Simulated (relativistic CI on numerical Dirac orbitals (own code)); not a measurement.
# Slater and spin-orbit integrals, Og95+

Method of calculation: Dirac-Coulomb-Breit CI, orbitals from a KLI potential per configuration, a model potential for QED, unscaled Slater integrals (own radial code, finite nucleus).

Slater integrals F^k, G^k are unscaled and averaged over j, outside the closed core [Ne]; ζ comes from projecting the Hamiltonian with its Breit term on Σ l·s of the shell.

- 3s2.3p6.3d5: F^2(3d,3d) = 1.0632e+06, F^4(3d,3d) = 686020, ζ(3d) = 2.0457e+06 cm⁻¹; <r>(3d) = 0.09565, <r^2>(3d) = 0.01061 (bohr units).
- 3s2.3p5.3d6: ζ(3p) = 2.0826e+07, F^2(3d,3d) = 1.0627e+06, F^4(3d,3d) = 685700, F^2(3p,3d) = 940090, G^1(3p,3d) = 1.0114e+06, G^3(3p,3d) = 665740, ζ(3d) = 2.0387e+06 cm⁻¹; <r>(3p) = 0.1013, <r^2>(3p) = 0.01215, <r>(3d) = 0.09568, <r^2>(3d) = 0.01062 (bohr units).
- 3s2.3p4.3d7: F^2(3p,3p) = 908440, ζ(3p) = 2.0832e+07, F^2(3d,3d) = 1.0622e+06, F^4(3d,3d) = 685360, F^2(3p,3d) = 939910, G^1(3p,3d) = 1.0115e+06, G^3(3p,3d) = 665720, ζ(3d) = 2.0317e+06 cm⁻¹; <r>(3p) = 0.1013, <r^2>(3p) = 0.01216, <r>(3d) = 0.09571, <r^2>(3d) = 0.01063 (bohr units).

Problem. Give the Racah parameters of the d shell in 3s2.3p6.3d5.

Solution. B = F²/49 − 5F⁴/441 = 13920 cm⁻¹ and C = 35F⁴/441 = 54446 cm⁻¹.

Averages of the first 10 configurations, taken without configuration mixing, which lowers the lowest level and can move excited configurations by several eV; other configurations of the list can lie among them:

```csv
Configuration,Parity,States,Average energy above the lowest level (eV)
3s2.3p6.3d5,even,252,1276.7
3s2.3p5.3d6,odd,1260,3566.0
3s2.3p4.3d7,even,1800,5870.8
3s.3p6.3d6,even,420,6604.1
3p6.3d7,even,120,11954.3
3s2.3p6.3d4.4s,even,420,6181.4
3s.3p5.3d7,odd,1440,8890.7
3s2.3p6.3d4.4p,odd,1260,7347.3
3s2.3p6.3d4.4d,even,2100,8245.8
3s2.3p5.3d5.4s,odd,3024,8456.8
```

Timing: the calculation behind this needed 1.4 s of wall time on one thread (processor not recorded).
